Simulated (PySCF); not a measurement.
**How methods differ on the ionisation energy of Es⁹⁵⁺**

Es⁹⁵⁺ [He] 2s2 → Es⁹⁶⁺ [He] 2s1 [2s1/2^1, M_J = 1/2], as a difference of total energies. All numbers are calculated (PySCF 2.14, the two-component X2C-1e Hamiltonian, in an uncontracted even-tempered set (16 s from 100 bohr⁻², ratio 2.4; 14 p from 140 bohr⁻², ratio 2.4; 5 d from 420 bohr⁻², ratio 2.6; 4 f from 630 bohr⁻², ratio 2.6)). Correlated levels: nothing frozen; the 26 highest virtual spinors dropped. "Screened" scales the spin-orbit matrix elements by Boettger's factors to mimic the two-electron term; Breit and QED terms are absent.

```csv
method,ionisation energy (eV)
GMP2 (spin-free),39013.1
GHF (screened spin-orbit),39009.6
GMP2 (screened spin-orbit),39016.6
```

**Question.** How much does correlation contribute at GMP2 (screened spin-orbit)?

**Answer.** 39016.6 − (39009.6) = 7.0 eV, measured against GHF (screened spin-orbit).

For this ion Breit and QED terms and the two-electron picture change, all absent here, outweigh the correlation shift from GHF to GMP2.

For comparison: 38900 ± 400 eV (theoretical estimate listed by NIST; NIST Atomic Spectra Database, ionization energies).
